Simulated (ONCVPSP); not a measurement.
# Building the ONCV potential for europium (Eu) (PBE, scalar-relativistic).

```json
{
 "Element": "europium",
 "Generator": "ONCVPSP 4.0.1",
 "Type": "optimised norm-conserving Vanderbilt (ONCV)",
 "Functional": "PBE",
 "Relativity": "scalar-relativistic",
 "Frozen core": "[Kr] 4d10 4f7",
 "Valence charge": "10",
 "Reference configuration": "5s2 5p6 5d1 6s1",
 "Partial waves": "5s+6s: rc 2.45 bohr, ncon 4, nbas 8, qcut 6.1 1/bohr, 2 projectors; 5p: rc 2.65 bohr, ncon 4, nbas 8, qcut 5.4 1/bohr, 1 projector; 5d: rc 2.55 bohr, ncon 4, nbas 9, qcut 4.2 1/bohr, 2 projectors, debl 0.6 Ha",
 "Local potential": "polynomial inside 1.70 bohr (lpopt 5, dvloc0 4 Ha)",
 "Core correction": "polynomial model core, fcfact 0.25"
}
```

All-electron outer shells of the reference configuration (PBE, scalar-relativistic, ld1.x):

```tsv
shell	level (eV)	outermost node (bohr)	outermost maximum (bohr)
5s	-43.63	0.67	1.23
5p	-22.81	0.72	1.41
6s	-3.30	1.67	3.69
4f	-1.77	–	0.60
5d	-1.07	0.82	2.24
```

Task: Does the generator finish with these settings?

Result: No. ONCVPSP 4.0.1 stopped with "sratom123: lschfb convergence ERROR n,l,iter= 4 3 4": the all-electron bound-state solver failed for one shell.

Time and hardware: the ONCVPSP run behind this lasted 0.06 s of wall time on one thread (processor not recorded).
